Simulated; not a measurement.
The numbers below are computed, except where a source is named.
All-electron atom: Bk in [Rn] 5f9 7s2.

Level of theory: scalar-relativistic Kohn-Sham, Slater X-alpha with alpha = 0.667, spin-polarised, spherical densities, point nucleus; open shells are filled with parallel spins first (spin-orbit coupling, left out, can overturn this in heavy ions) (a radial shooting solver on a logarithmic mesh with Libxc functionals).

Energy parts (hartree):
part                   energy
total             -32051.7759
kinetic            38712.0669
electron-nucleus  -82108.0250
Hartree            11838.8179
exchange            -494.6357

Orbitals (lengths in bohr, moments of r in powers of bohr; <r^-3> diverges for s and p1/2; r(max) is where P^2 peaks; r(90%) holds 90 % of the orbital's charge):
orbital  occ.  eigenvalue (hartree)  r(90%)    r(max)  <r^-3>       <r^4>
1s up       1             -4860.930  0.0234  0.007341       -   1.463e-07
1s down     1             -4860.930  0.0234  0.007341       -   1.463e-07
2s up       1             -927.6924  0.0827   0.04438       -  0.00001951
2s down     1             -927.6912  0.0827   0.04438       -  0.00001951
2p up       3             -754.5440  0.0819   0.03858   59720  0.00001888
2p down     3             -754.5428  0.0819   0.03858   59720  0.00001888
3s up       1             -238.0756   0.201    0.1261       -   0.0006873
3s down     1             -238.0537   0.201    0.1261       -   0.0006873
3p up       3             -190.6675   0.213    0.1304   14790   0.0008581
3p down     3             -190.6446   0.213    0.1304   14790   0.0008580
3d up       5             -153.0936   0.200    0.1068    1561   0.0006671
3d down     5             -153.0750   0.200    0.1068    1561   0.0006670
4s up       1             -62.41033   0.420    0.2801       -     0.01353
4s down     1             -62.39388   0.420    0.2801       -     0.01353
4p up       3             -46.97434   0.460    0.3023    4002     0.01939
4p down     3             -46.95899   0.460    0.3023    4002     0.01938
4d up       5             -32.69138   0.487    0.3048   388.8     0.02397
4d down     5             -32.67440   0.487    0.3048   388.8     0.02393
4f up       7             -17.96422   0.495    0.2617   88.85     0.02535
4f down     7             -17.94061   0.495    0.2617   88.86     0.02527
5s up       1             -14.15755   0.847    0.5736       -      0.2275
5s down     1             -14.08208   0.845    0.5730       -      0.2259
5p up       3              -9.25843   0.967    0.6411    1008      0.3841
5p down     3              -9.16355   0.965    0.6401    1015      0.3811
5d up       5              -4.45644    1.15    0.7184   81.23      0.7584
5d down     5              -4.34517    1.15    0.7167   81.89      0.7544
5f up       7              -0.13604    2.01    0.8995   8.839       9.873
5f down     2              -0.02853    2.20    0.8989   8.444       21.98
6s up       1              -2.01033    1.88     1.208       -       5.555
6s down     1              -1.90273    1.90     1.211       -       5.770
6p up       3              -0.86993    2.44     1.466   152.5       15.62
6p down     3              -0.78986    2.50     1.480   144.7       17.15
7s up       1              -0.12646    5.91     3.279       -       526.3
7s down     1              -0.11500    6.20     3.406       -       636.5

The highest occupied level is 5f down at -0.776 eV. Summed over all electrons, <r^2> = 94.49 bohr^2, which gives a Langevin (diamagnetic) susceptibility term of -74.8 x 10^-6 cm^3/mol. Spin moment in Bohr magnetons: 5.

Cost: the run behind this took 0.54 s on one thread (processor not recorded).
